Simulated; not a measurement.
Basis sets compared for Cu(CO)(NH2) (CH2CuNO). Charge 0, multiplicity 1. Geometry B3LYP-D4/def2-SVP. The program on 4 threads of Arm Neoverse V2 on a shared host; times are rough, and most runs start from earlier orbitals.

```xyz
6

Cu    0.279   -0.122   -0.006
C     1.760   -1.037   -0.478
O     2.671   -1.629   -0.818
N    -1.199    0.788    0.460
H    -1.476    1.661    0.016
H    -2.035    0.339    0.825
```

The 6-31G sets use Cartesian d functions.

Binding counts from free atoms (Cu doublet, C triplet, O triplet, N quartet, H doublet) in the same basis, without a counterpoise term.

```
                         level  functions  energy (Eh)  HOMO (eV)  LUMO (eV)  binding per atom (eV)  wall time
                     HF/STO-3G         35   -1786.4303      -4.32       3.24                      –     0.35 s
                      HF/6-31G         60   -1806.8863      -8.26       1.16                   2.18     0.25 s
               PBE-D4/def2-SVP         83   -1809.0263      -4.36      -2.58                   4.18      0.7 s
PBE-D4/def2-TZVP (with forces)        150   -1809.4851      -4.82      -2.87                   4.10      1.5 s
           r2SCAN-D4/def2-TZVP        150   -1809.8093      -4.99      -2.74                   3.94      2.6 s
              PBE0-D4/def2-SVP         83   -1809.0119      -5.36      -1.79                   3.89     0.91 s
             PBE0-D4/def2-TZVP        150   -1809.4610      -5.78      -2.00                   3.84      1.6 s
```

Q: Estimate the rows for PBE-D4/def2-TZVPD, r2SCAN-D4/def2-TZVPD, PBE0-D4/def2-TZVPD.

A: 
```json
{"level": "PBE-D4/def2-TZVPD", "functions": "180", "energy (Eh)": "-1809.4895", "HOMO (eV)": "-5.01", "LUMO (eV)": "-3.02", "binding per atom (eV)": "4.11", "wall time": "1.6 s"}
{"level": "r2SCAN-D4/def2-TZVPD", "functions": "180", "energy (Eh)": "-1809.8126", "HOMO (eV)": "-5.15", "LUMO (eV)": "-2.86", "binding per atom (eV)": "3.95", "wall time": "3.3 s"}
{"level": "PBE0-D4/def2-TZVPD", "functions": "180", "energy (Eh)": "-1809.4649", "HOMO (eV)": "-5.95", "LUMO (eV)": "-2.15", "binding per atom (eV)": "3.86", "wall time": "2.2 s"}
```
